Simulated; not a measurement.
Results of a calculation; reference values are marked as such.
Question: These are the eigenvalues of the occupied orbitals of an atom or ion with whole-number occupations (Ry). Level of theory: Dirac Kohn-Sham, AM05, spin-unpolarised, spherical densities, point nucleus (a radial shooting solver on a logarithmic mesh with Libxc functionals).

1s1/2: -13143.03
2s1/2: -2635.516
2p1/2: -2550.831
2p3/2: -1865.371
3s1/2: -699.9964
3p1/2: -662.4122
3p3/2: -497.6350
3d3/2: -444.0011
3d5/2: -415.0100
4s1/2: -196.5266
4p1/2: -178.9957
4p3/2: -132.5619
4d3/2: -106.7238
4d5/2: -99.04864
4f5/2: -65.04783
4f7/2: -62.81591
5s1/2: -49.49095
5p1/2: -41.92560
5p3/2: -28.89665
5d3/2: -18.29845
5d5/2: -16.43745
6s1/2: -8.56289
6p1/2: -5.99348
5f5/2: -4.13737
5f7/2: -3.77440
6p3/2: -3.47253
6d3/2: -0.72608
7s1/2: -0.71221
6d5/2: -0.54434
7p1/2: -0.24978

Which element is it, and in what charge state? The configuration may be excited. Open shells, if any, fill j = l - 1/2 first.

Answer: Z = 109, meitnerium, charge 0: Mt in [Hg] 5f14 6p5 6d7 7s2 7p1. The list shows which subshells hold electrons but not how many an open one holds; the 1s level, -6571.5 hartree, gives Z - s = 114.6 by -(Z - s)^2/2, which with screening and relativity narrows Z to a few neighbours, and the depths of the outer levels then fix element, charge and occupations together.

Time and hardware: the run behind this took 0.26 s of wall time on one thread (processor not recorded).
